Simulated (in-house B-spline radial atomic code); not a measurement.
Orbital energies and mean radii along the 86-electron series, configuration [Xe] 4f14 5d10 5f6 6s2. The effective charge is n√(-2ε), a non-relativistic measure. Computed with a radial B-spline atomic code at the basis-set limit: Dirac-Hartree-Fock, average of the configuration, finite nuclei.

For ions that NIST doesn't list, the configuration is carried over from the isoelectronic series.

```json
{"ion": "Md15+", "Z": "101", "energy of 5p3/2 (Eh)": "-21.533", "mean radius of 5p3/2 (bohr)": "0.64428", "energy of 5f5/2 (Eh)": "-10.538", "mean radius of 5f5/2 (bohr)": "0.82797", "energy of 5d5/2 (Eh)": "-16.033", "mean radius of 5d5/2 (bohr)": "0.71229", "energy of 6s1/2 (Eh)": "-11.695", "mean radius of 6s1/2 (bohr)": "1.0749", "effective charge of 5p3/2": "32.813"}
{"ion": "No16+", "Z": "102", "energy of 5p3/2 (Eh)": "-23.058", "mean radius of 5p3/2 (bohr)": "0.63192", "energy of 5f5/2 (Eh)": "-11.687", "mean radius of 5f5/2 (bohr)": "0.80005", "energy of 5d5/2 (Eh)": "-17.373", "mean radius of 5d5/2 (bohr)": "0.69627", "energy of 6s1/2 (Eh)": "-12.762", "mean radius of 6s1/2 (bohr)": "1.0445", "effective charge of 5p3/2": "33.954"}
{"ion": "Lr17+", "Z": "103", "energy of 5p3/2 (Eh)": "-24.63", "mean radius of 5p3/2 (bohr)": "0.62", "energy of 5f5/2 (Eh)": "-12.881", "mean radius of 5f5/2 (bohr)": "0.77438", "energy of 5d5/2 (Eh)": "-18.758", "mean radius of 5d5/2 (bohr)": "0.68099", "energy of 6s1/2 (Eh)": "-13.871", "mean radius of 6s1/2 (bohr)": "1.0157", "effective charge of 5p3/2": "35.093"}
{"ion": "Rf18+", "Z": "104", "energy of 5p3/2 (Eh)": "?", "mean radius of 5p3/2 (bohr)": "?", "energy of 5f5/2 (Eh)": "?", "mean radius of 5f5/2 (bohr)": "?", "energy of 5d5/2 (Eh)": "?", "mean radius of 5d5/2 (bohr)": "?", "energy of 6s1/2 (Eh)": "?", "mean radius of 6s1/2 (bohr)": "?", "effective charge of 5p3/2": "?"}
{"ion": "Db19+", "Z": "105", "energy of 5p3/2 (Eh)": "-27.917", "mean radius of 5p3/2 (bohr)": "0.5974", "energy of 5f5/2 (Eh)": "-15.405", "mean radius of 5f5/2 (bohr)": "0.72869", "energy of 5d5/2 (Eh)": "-21.661", "mean radius of 5d5/2 (bohr)": "0.65248", "energy of 6s1/2 (Eh)": "-16.213", "mean radius of 6s1/2 (bohr)": "0.96251", "effective charge of 5p3/2": "37.361"}
{"ion": "Sg20+", "Z": "106", "energy of 5p3/2 (Eh)": "?", "mean radius of 5p3/2 (bohr)": "?", "energy of 5f5/2 (Eh)": "?", "mean radius of 5f5/2 (bohr)": "?", "energy of 5d5/2 (Eh)": "?", "mean radius of 5d5/2 (bohr)": "?", "energy of 6s1/2 (Eh)": "?", "mean radius of 6s1/2 (bohr)": "?", "effective charge of 5p3/2": "?"}
{"ion": "Bh21+", "Z": "107", "energy of 5p3/2 (Eh)": "-31.392", "mean radius of 5p3/2 (bohr)": "0.57635", "energy of 5f5/2 (Eh)": "-18.107", "mean radius of 5f5/2 (bohr)": "0.68905", "energy of 5d5/2 (Eh)": "-24.738", "mean radius of 5d5/2 (bohr)": "0.62639", "energy of 6s1/2 (Eh)": "-18.725", "mean radius of 6s1/2 (bohr)": "0.91442", "effective charge of 5p3/2": "39.618"}
{"ion": "Hs22+", "Z": "108", "energy of 5p3/2 (Eh)": "-33.199", "mean radius of 5p3/2 (bohr)": "0.56635", "energy of 5f5/2 (Eh)": "-19.523", "mean radius of 5f5/2 (bohr)": "0.67108", "energy of 5d5/2 (Eh)": "-26.342", "mean radius of 5d5/2 (bohr)": "0.61416", "energy of 6s1/2 (Eh)": "-20.046", "mean radius of 6s1/2 (bohr)": "0.89202", "effective charge of 5p3/2": "40.742"}
{"ion": "Mt23+", "Z": "109", "energy of 5p3/2 (Eh)": "-35.052", "mean radius of 5p3/2 (bohr)": "0.55668", "energy of 5f5/2 (Eh)": "-20.983", "mean radius of 5f5/2 (bohr)": "0.65419", "energy of 5d5/2 (Eh)": "-27.988", "mean radius of 5d5/2 (bohr)": "0.60243", "energy of 6s1/2 (Eh)": "-21.409", "mean radius of 6s1/2 (bohr)": "0.87063", "effective charge of 5p3/2": "41.864"}
```

Problem. Fill in the row of Rf18+.

Solution. energy of 5p3/2 (Eh): -26.25; mean radius of 5p3/2 (bohr): 0.6085; energy of 5f5/2 (Eh): -14.121; mean radius of 5f5/2 (bohr): 0.75068; energy of 5d5/2 (Eh): -20.187; mean radius of 5d5/2 (bohr): 0.66641; energy of 6s1/2 (Eh): -15.021; mean radius of 6s1/2 (bohr): 0.98841; effective charge of 5p3/2: 36.228.

Problem. Fill in the row of Sg20+.

Solution. energy of 5p3/2 (Eh): -29.631; mean radius of 5p3/2 (bohr): 0.58669; energy of 5f5/2 (Eh): -16.734; mean radius of 5f5/2 (bohr): 0.7082; energy of 5d5/2 (Eh): -23.178; mean radius of 5d5/2 (bohr): 0.63915; energy of 6s1/2 (Eh): -17.448; mean radius of 6s1/2 (bohr): 0.93788; effective charge of 5p3/2: 38.491.

Problem. How does the screening of 5p3/2 change?

Solution. Z less the effective charge goes from 68.19 at Z = 101 to 67.14 at Z = 109.

Timing: 9 timed runs behind this needed 1.1 to 1.7 s of wall time each (median 1.4 s), on one thread (processor not recorded).
